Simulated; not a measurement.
The numbers below are computed, except where a source is named.
The barium ion Ba4+, configuration [Kr] 4d10 5s2 5p4 (the NIST ground configuration). Code: a radial shooting solver on a logarithmic mesh with Libxc functionals. Model: scalar-relativistic Kohn-Sham, B86b exchange with PBE correlation, spin-unpolarised, spherical densities, finite nucleus; Fermi nuclear charge, rms radius 4.8378 fm.

Unscreened Slater integrals over Kohn-Sham orbitals (hartree). Empty in this configuration: 4f.

\begin{tabular}{lr}
integral & value \\ \hline
F0(5p,5p) & 0.50578 \\
F2(5p,5p) & 0.27587 \\
F0(5p,5s) & 0.53448 \\
G1(5p,5s) & 0.36179 \\
F0(5p,4d) & 0.62541 \\
F2(5p,4d) & 0.18705 \\
G1(5p,4d) & 0.055584 \\
G3(5p,4d) & 0.053859 \\
F0(5p,4p) & 0.63406 \\
F2(5p,4p) & 0.16902 \\
G0(5p,4p) & 0.033818 \\
G2(5p,4p) & 0.043924 \\
F0(5p,4f) & 0.57807 \\
F2(5p,4f) & 0.23295 \\
G2(5p,4f) & 0.14661 \\
G4(5p,4f) & 0.11001 \\
F0(5s,5s) & 0.57075 \\
F0(5s,4d) & 0.69273 \\
G2(5s,4d) & 0.081607 \\
F0(5s,4p) & 0.70392 \\
G1(5s,4p) & 0.054280 \\
F0(5s,4f) & 0.63047 \\
G3(5s,4f) & 0.15492 \\
F0(4d,4d) & 1.1305 \\
F2(4d,4d) & 0.57587 \\
F4(4d,4d) & 0.38463 \\
F0(4d,4p) & 1.1883 \\
F2(4d,4p) & 0.60928 \\
G1(4d,4p) & 0.77534 \\
G3(4d,4p) & 0.48376 \\
F0(4d,4f) & 0.91043 \\
F2(4d,4f) & 0.41992 \\
F4(4d,4f) & 0.26393 \\
G1(4d,4f) & 0.49546 \\
G3(4d,4f) & 0.30531 \\
G5(4d,4f) & 0.21430 \\
F0(4p,4p) & 1.2569 \\
F2(4p,4p) & 0.66067 \\
F0(4p,4f) & 0.94435 \\
F2(4p,4f) & 0.42758 \\
G2(4p,4f) & 0.36213 \\
G4(4p,4f) & 0.24653 \\
F0(4f,4f) & 0.77277 \\
F2(4f,4f) & 0.35822 \\
F4(4f,4f) & 0.22280 \\
F6(4f,4f) & 0.15971 \\
\end{tabular}

Derived for the open shells (J is the average intra-shell exchange parameter used in DFT+U). 5p: J = F2/5 = 0.05517 hartree.

Time and hardware: the run behind this took 0.14 s on one thread (processor not recorded).
